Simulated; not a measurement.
The numbers below are computed, except where a source is named.
Ionisation of the radium ion Ra76+, [Ne] 3s2, to Ra77+, [Ne] 3s1, under several functionals. Dirac Kohn-Sham, spin-unpolarised, spherical densities, point nucleus; a radial shooting solver on a logarithmic mesh with Libxc functionals.

functional,E(Ra76+) (hartree),Exc (hartree),IE (eV),-e(HOMO) (eV),<r> HOMO (bohr),IE error (eV)
PBE,-17194.3946,-186.3751,10767.5,10690.0,0.1450,+47.5
exchange-only PBE,-17193.9080,-185.8881,10766.5,10688.8,0.1450,+46.5
revPBE,-17195.1903,-187.1763,10766.3,10689.5,0.1450,+46.3
exchange-only B88,-17194.9814,-186.9698,10767.4,10690.1,0.1450,+47.4
SOGGA,-17188.6495,-180.5937,10764.3,10687.4,0.1451,+44.3

NIST Atomic Spectra Database: 10720 eV (theoretical). Closest: SOGGA. The Delta-SCF values span 3.27 eV, the total energies 6.54 hartree. The highest occupied level is 3s1/2. Spin polarisation and multiplet splitting are left out, so open shells lie too high by an amount that depends on their filling.

Beside tabulated values, note that spin-unpolarised runs miss the spin-polarisation part of the exchange energy of open shells.

Cost: 10 timed runs behind this took 0.06 to 0.08 s of wall time each (median 0.07 s), on one thread (processor not recorded).
